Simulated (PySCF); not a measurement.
CH7FOSi3. Atoms are numbered in the order given.

```xyz
13

O      2.1864    -1.0675     0.0000
Si     0.9049    -0.0184     0.0000
F      1.5290     1.4989     0.0000
Si    -0.9117    -0.1997    -1.4678
C     -1.9936     0.3620     0.0000
Si    -0.9117    -0.1997     1.4678
H      3.0747    -0.6952     0.0000
H     -1.0394     0.6194    -2.7087
H     -1.1836    -1.6330    -1.7911
H     -3.0270    -0.0167     0.0000
H     -2.0313     1.4660     0.0000
H     -1.1836    -1.6330     1.7911
H     -1.0394     0.6194     2.7087
```
Charge 0, spin multiplicity 1.

Geometry: ωB97X-D3(BJ)/def2-SVP. The geometry has at least one imaginary mode, so it is a saddle point at that level. The structure was generated by enumeration, and PubChem lists no compound with its InChIKey, so it may never have been made. Other conformers were not sampled.

Computed with PBE0/def2-TZVP (PySCF).

ESP charges are fitted to the potential on shells at 1.4 to 2.0 van der Waals radii. Atomic charges (e):

| atom | Mulliken | ESP fit |
|---|---|---|
| O1 | -0.54 | -0.69 |
| Si2 | 0.63 | 0.58 |
| F3 | -0.33 | -0.31 |
| Si4 | 0.04 | 0.12 |
| C5 | -0.45 | -0.43 |
| Si6 | 0.04 | 0.12 |
| H7 | 0.33 | 0.46 |
| H8 | -0.01 | -0.05 |
| H9 | -0.01 | -0.04 |
| H10 | 0.15 | 0.16 |
| H11 | 0.16 | 0.16 |
| H12 | -0.01 | -0.04 |
| H13 | -0.01 | -0.05 |

Computed Mayer and Wiberg (Löwdin basis) orders of the bonds:
```tsv
bond	Mayer	Wiberg
O1–Si2	1.20	1.70
Si2–F3	1.04	1.64
Si2–Si4	0.91	1.02
Si4–C5	0.97	1.16
Si2–Si6	0.91	1.02
C5–Si6	0.97	1.16
O1–H7	0.87	1.01
Si4–H8	0.94	0.93
Si4–H9	0.94	0.92
C5–H10	0.92	0.86
C5–H11	0.92	0.84
Si6–H12	0.94	0.92
Si6–H13	0.94	0.93
```
